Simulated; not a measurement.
Input file for the program: U-CCSD(T)/def2-TZVPP on H5InO2 (SMILES O.[OH][InH2]), a point of a bond scan (R = 1.058 Å). Elements past Kr take the def2 small-core potentials; no spin–orbit coupling. The run froze 11 orbitals, filled d shells among them.

Input:
```yaml
crystal:
  periodic: [false, false, false]
  atoms:
    - {symbol: In, position_ang: [0.42006639, -0.21888565, -0.13916988]}
    - {symbol: H, position_ang: [0.74273881, -1.68269452, 0.69630060]}
    - {symbol: H, position_ang: [1.37729495, 0.96604287, -0.92664450]}
    - {symbol: O, position_ang: [-1.56394643, -0.04575380, -0.71796469]}
    - {symbol: H, position_ang: [-2.12386583, -0.94273001, -0.70002381]}
    - {symbol: O, position_ang: [-0.75308330, 1.19359115, 1.41674237]}
    - {symbol: H, position_ang: [-1.48613523, 0.97470990, 0.78551199]}
    - {symbol: H, position_ang: [-0.60795005, 2.14582664, 1.37558918]}
basis:
  gaussian:
    orbitals: def2-TZVPP
correlation: {method: ccsd_t, electrons: outside_noble_gas}
scf: {omitted_lower_state_checks: [cluster_reference]}
magnetization: {spin_polarized: true, initial_magnetization: 0}
```

Output:

```
WARN dft: RAYON_NUM_THREADS=1 ignored (pool sized by the plan → 1); use --threads N
Functional definition: HF
these checks for a lower state are left out or cut short: cluster_reference
integrals: 1.02 GiB planned
1279 factors; integrals over basis functions are off by at most 7.1e-4 eV
mean field: 0.71 GiB planned
mean field evaluation 1: about -9299.3822 eV, gradient 3.5e1 eV
mean field evaluation 2: about -9299.3852 eV, gradient 3.5e1 eV
mean field evaluation 4: about -9303.8691 eV, gradient 2.5e0 eV
mean field evaluation 8: about -9303.9111 eV, gradient 4.6e-4 eV
mean field -9303.91111069 eV, -341.9124269006 hartree, gradient 5.4e-6 eV, S^2 0.000000; 0 other end points of the search recorded, 0 dependent functions left out
11 core orbitals not correlated, not the lowest: weight in the atoms' cores, before any rotation towards them, 0.947 or more for the frozen orbitals, at most 0.050 for the correlated occupied ones
reference -9303.91111069 eV, -341.9124269006 hartree; 10, 10 occupied and 161, 161 virtual orbitals, 1279 factors
second order -16.43330056 eV of doubles, -0.00000000 eV of singles
coupled cluster: 2.01 GiB planned
cycle   1  -16.39785045 eV  change    3.5e-2 eV  update   9.4e-2
cycle   2  -16.80977959 eV  change   -4.1e-1 eV  update   3.0e-2
cycle   3  -16.92548239 eV  change   -1.2e-1 eV  update   1.6e-2
cycle   4  -16.92127002 eV  change    4.2e-3 eV  update   3.8e-3
cycle   5  -16.91903170 eV  change    2.2e-3 eV  update   2.0e-3
cycle   6  -16.91965241 eV  change   -6.2e-4 eV  update   6.4e-4
cycle   7  -16.91955934 eV  change    9.3e-5 eV  update   2.7e-4
cycle   8  -16.91949588 eV  change    6.3e-5 eV  update   8.3e-5
cycle   9  -16.91950688 eV  change   -1.1e-5 eV  update   3.2e-5
cycle  10  -16.91950842 eV  change   -1.5e-6 eV  update   1.1e-5
perturbative correction -0.55677633 eV, -0.0204611528 hartree
Total energy: -9321.38739545 eV, -342.5546685195 hartree
Checks for a lower state left out: cluster_reference
```

The calculation finished and met its thresholds.

Cost: about 6 core-minutes (a rough figure).
